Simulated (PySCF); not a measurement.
Static response to an electric field

Compound: C₆H₄ClF.
Geometry (PBE0-D3(BJ)/def2-SVP, Å), atoms numbered from 1 in this order:
```
atom  x, y, z in Å
F1    -2.0015    0.2214   -0.0938
C2    -0.6737    0.1473   -0.0361
C3     0.0698    1.3206    0.0135
C4     1.4587    1.2433    0.0711
C5     2.0816   -0.0046    0.0790
Cl6    3.8096   -0.1010    0.1495
C7     1.3273   -1.1768    0.0303
C8    -0.0618   -1.1007   -0.0274
H9    -0.4453    2.2826    0.0060
H10    2.0637    2.1503    0.1098
H11    1.8308   -2.1446    0.0378
H12   -0.6775   -2.0009   -0.0659
```

Level: CAM-B3LYP/def2-SVPD (PySCF), static field, nuclei fixed, core orbitals frozen in the response. The polarisability tensor in these axes (au):

```
x   109.79  -1.36   2.52
y    -1.36  86.03   0.47
z     2.52   0.47  49.84
```

Question: Give the principal values, the mean and the anisotropy Δα = √{½[(α1 − α2)² + (α2 − α3)² + (α1 − α3)²]}.

Answer: Principal values 49.73, 85.96 and 109.97 au; mean 81.89 au = 12.13 Å³ = 13.50 × 10⁻⁴⁰ C²·m²/J; Δα = 52.53 au (64 % of the mean).

Question: What is the dipole moment, and where does it point?

Answer: (-0.22, 0.01, -0.01) D, 0.22 D in size, pointing from the negative to the positive side. Measured along this direction, the outermost atoms are Cl6 at the negative end and F1 at the positive end.

Question: In TDDFT the mean static polarisability is Σ f/ω² over all singlet excitations (ω in hartree). How much of it do the 10 lowest give? Their energies (eV) and oscillator strengths: 5.18, 0.0182; 5.95, 0.0789; 6.52, 0.0000; 6.94, 0.6445; 6.99, 0.3924; 7.16, 0.0070; 7.55, 0.0000; 7.56, 0.0015; 7.62, 0.0046; 7.63, 0.0000.

Answer: They add up to 18.21 au, 22.2 % of the 81.89 au; the largest single term is 9.92 au, from the state at 6.94 eV. Terms in order: 0.50, 1.65, 0.00, 9.92, 5.95, 0.10, 0.00, 0.02, 0.06, 0.00 au. Higher excitations give the rest. The strengths listed sum to 1.147.

Question: Find the Langevin capture rate constant for NO+ (29.998 u) meeting this molecule (129.999 u), k = 2.342 × 10⁻⁹ cm³/s × √(α in Å³ / reduced mass in u).

Answer: The reduced mass is 24.37 u, so k = 1.65 × 10⁻⁹ cm³/s.

Question: Directions of the eigenvectors, and the extent of the frame along each?

Answer: Largest value along (1.00, -0.06, 0.04), where the nuclei span 5.83 Å; middle along (0.06, 1.00, 0.02), 4.30 Å; least along (-0.04, -0.01, 1.00), 0.00 Å. The response follows the extents in order.

Question: Orientational against electronic polarisability at 273 K (dilute gas, rigid molecules)?

Answer: In Gaussian units μ²/3kT = 0.41 Å³ against 12.13 Å³, a ratio of 0.03; the Debye molar polarisation (4π/3)N_A(α + μ²/3kT) is 31.7 cm³/mol, leaving out the vibrational part.

Geometry: PBE0-D3(BJ)/def2-SVP; no solvent, vibrations or thermal averaging.

The TDDFT CAM-B3LYP/def2-SVPD run behind this (12 atoms in its input) took 88 s of wall time on one thread (processor not recorded).
